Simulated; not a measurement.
Consider the formal exchange of groups at a B–O bond: `[SiH3]OB(Cl)Cl` + `SCCS` → `SB(Cl)Cl` + `[SiH3]OCCS`.

Isolated molecules relaxed with PBE0-D4/def2-TZVP; ΔE leaves out vibrations. CBS: MP2 limit from def2 TZ/QZ plus the TZ coupled-cluster correction, frozen cores. This one scheme is used for every species. Functionals use def2-TZVPP. B3LYP here is the variant with VWN-RPA as its local correlation; programs differ in this. Each species was taken in one conformer, which may not be the lowest.

Q: Is it downhill or uphill in electronic energy at CCSD(T)/CBS, and by how much? (Best estimate.)

A: The calculation gave: Uphill: ΔE = +99.8 kJ/mol.

Q: What do these levels give: r2SCAN-D4, B3LYP-D4, ωB97X-V, ωB97M-V, B3LYP, HF/def2-TZVPP, MP2/def2-TZVPP, CCSD/def2-TZVPP, HF/def2-QZVPP, MP2/def2-QZVPP, SCS-MP2/def2-QZVPP, MP2/CBS(def2)? (Estimate.)

A: The calculation gave: r2SCAN-D4 94.2, B3LYP-D4 97.6, ωB97X-V 95.6, ωB97M-V 99.4, B3LYP 93.3, HF/def2-TZVPP 101.1, MP2/def2-TZVPP 100.0, CCSD/def2-TZVPP 98.3, HF/def2-QZVPP 102.4, MP2/def2-QZVPP 102.0, SCS-MP2/def2-QZVPP 100.7, MP2/CBS(def2) 102.6 kJ/mol.

Largest T1 diagnostic among the species: 0.012.

The D4 term adds +4.3 kJ/mol with B3LYP and +2.2 kJ/mol with PBE0; it sums over pairs of atoms, weighted by their polarisabilities, and B3LYP, whose exchange is more repulsive, gets the larger term. From PBE to PBE0 (25 % exact exchange), in def2-TZVPP and without D4, ΔE moves by +4.3 kJ/mol.

Wall-clock times of runs on species here (5 to 13 atoms): PBE0-D4/def2-TZVPP single point (4 runs), 1.6 to 4.9 s each on 2 to 4 threads; PBE0-D4/def2-TZVP vibrational analysis (3 runs), 34 s to 4.7 min each on 4 threads. They ran on various AMD EPYC and Arm Neoverse processors (where recorded). Some hosts were shared, and the program was a development build.
